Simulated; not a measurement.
```yaml
crystal:
  periodic: [false, false, false]
  atoms:
    - {symbol: O, position_ang: [-0.907413, -1.182976, 1.555106]}
    - {symbol: H, position_ang: [-1.664026, -1.133965, 0.929999]}
    - {symbol: C, position_ang: [-1.653744, 4.251671, 2.321514]}
    - {symbol: C, position_ang: [-0.968540, 4.557101, 1.133046]}
    - {symbol: C, position_ang: [-0.414043, 3.521856, 0.354376]}
    - {symbol: C, position_ang: [-0.543663, 2.184598, 0.760749]}
    - {symbol: I, position_ang: [0.340403, 0.378532, -0.462872]}
    - {symbol: C, position_ang: [0.982069, -1.718198, -1.316990]}
    - {symbol: C, position_ang: [1.707909, -1.870489, -2.508629]}
    - {symbol: C, position_ang: [2.058718, -3.155965, -2.966905]}
    - {symbol: C, position_ang: [1.680682, -4.291075, -2.229410]}
    - {symbol: C, position_ang: [0.954147, -4.133770, -1.034347]}
    - {symbol: C, position_ang: [0.605009, -2.850442, -0.576323]}
    - {symbol: C, position_ang: [-1.227019, 1.876136, 1.948521]}
    - {symbol: C, position_ang: [-1.780478, 2.909606, 2.725909]}
    - {symbol: H, position_ang: [-2.088528, 5.060549, 2.932088]}
    - {symbol: H, position_ang: [-0.866006, 5.608490, 0.810904]}
    - {symbol: H, position_ang: [0.123350, 3.771162, -0.579278]}
    - {symbol: H, position_ang: [2.008855, -0.982862, -3.095235]}
    - {symbol: H, position_ang: [2.630013, -3.273255, -3.904748]}
    - {symbol: H, position_ang: [1.953609, -5.297927, -2.586979]}
    - {symbol: H, position_ang: [0.658710, -5.025859, -0.454176]}
    - {symbol: H, position_ang: [0.031815, -2.674998, 0.359399]}
    - {symbol: H, position_ang: [-1.303876, 0.802301, 2.223822]}
    - {symbol: H, position_ang: [-2.317944, 2.669802, 3.660451]}
basis:
  gaussian: {orbitals: def2-TZVP, initial_orbitals: start.molden}
total_charge: -1
magnetization: {spin_polarized: true, initial_magnetization: 1}
hamiltonian: {xc: pbe0, dispersion: d4}
scf: {omitted_lower_state_checks: [starts]}
output: {orbitals: {seedname: orbitals}}
```

The file start.molden holds the orbitals of an earlier run on this structure, at another level or in another basis.

```sh
$ dft run in.yaml --threads 4 --pin off --events-out ev --progress --plain --max-ram 6963MiB
```

Does this run fit into the memory that it is given?

No. It has 519 basis functions, and the program plans for 8 GiB where 7 GiB are given.

Run time: the PBE0-D4/def2-TZVP single point behind this (25 atoms in its input) lasted 13 s of wall time on 4 threads of Arm Neoverse V2. The host was shared with other jobs. The program was a development build.
